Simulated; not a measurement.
Ra4+, configuration [Hg] 6p4.

All-electron calculation, Dirac Kohn-Sham, BLYP, spin-unpolarised, spherical densities, finite nucleus; open shells fill j = l - 1/2 first; Fermi nuclear charge, rms radius 5.7211 fm. Program: a radial shooting solver on a logarithmic mesh with Libxc functionals.

Energy parts (eV):
part                       energy
total                  -681281.51
kinetic                 815234.20
electron-nucleus      -1738493.85
Hartree                 253995.07
exchange-correlation    -12016.93

Orbitals (lengths in bohr, moments of r in powers of bohr; <r^-3> diverges for s and p1/2):
orbital  occ.  eigenvalue (eV)  <r^-3>      <r^2>       <r^4>   <1/r>
1s1/2       2        -103946.2       -  0.0002965   2.477e-07   113.4
2s1/2       2        -19115.45       -   0.004399  0.00003436   28.42
2p1/2       2        -18421.49       -   0.003055  0.00001987   28.39
2p3/2       4        -15345.72   30090   0.004226  0.00003508   21.65
3s1/2       2        -4768.325       -    0.02844    0.001227   10.38
3p1/2       2        -4450.025       -    0.02565    0.001048   10.30
3p3/2       4        -3749.937    7320    0.03185    0.001588   8.524
3d3/2       4        -3232.080    1296    0.02404    0.001018   8.426
3d5/2       6        -3086.868    1022    0.02570    0.001150   8.052
4s1/2       2        -1196.985       -     0.1336     0.02563   4.439
4p1/2       2        -1055.023       -     0.1340     0.02641   4.331
4p3/2       4        -876.7589    1879     0.1628     0.03883   3.719
4d3/2       4        -646.8002   308.4     0.1647     0.04217   3.533
4d5/2       6        -613.6815   237.0     0.1742     0.04705   3.402
4f5/2       6        -312.6390   56.32     0.1748     0.05612   3.112
4f7/2       8        -304.4039   52.99     0.1798     0.05930   3.063
5s1/2       2        -277.6503       -     0.5994      0.5072   1.928
5p1/2       2        -224.7184       -     0.6617      0.6305   1.815
5p3/2       4        -185.4837   411.1     0.8084      0.9424   1.591
5d3/2       4        -108.3722   53.12      1.082       1.795   1.357
5d5/2       6        -102.7707   40.25      1.150       2.030   1.309
5f5/2       0         -29.3749   3.276      3.584       24.19  0.7552
5f7/2       0         -28.9270   3.025      3.713       25.87  0.7403
6s1/2       2         -69.2175       -      2.951       12.31  0.8101
6p1/2       2         -54.3222       -      3.663       19.29  0.7206
6p3/2       2         -47.6462   69.67      4.478       28.67  0.6410
7s1/2       0         -27.5627       -      12.43       209.2  0.3852

The highest occupied level is 6p3/2 at -47.646 eV. The electron density at the nucleus is 4.436e+06 e/bohr^3. For comparison, the ionisation energy in NIST's Atomic Spectra Database is 53 eV (theoretical). In exact Kohn-Sham theory the highest level is minus the ionisation energy, but local and semilocal functionals leave it too shallow, through self-interaction and a potential that decays too fast; potentials with the right tail come closer. The density falls to 0.001 e/bohr^3 at r = 3.55 bohr.

Beside tabulated values, note that spin-unpolarised runs miss the spin-polarisation part of the exchange energy of open shells.

Cost: the run behind this took 0.24 s on one thread (processor not recorded).
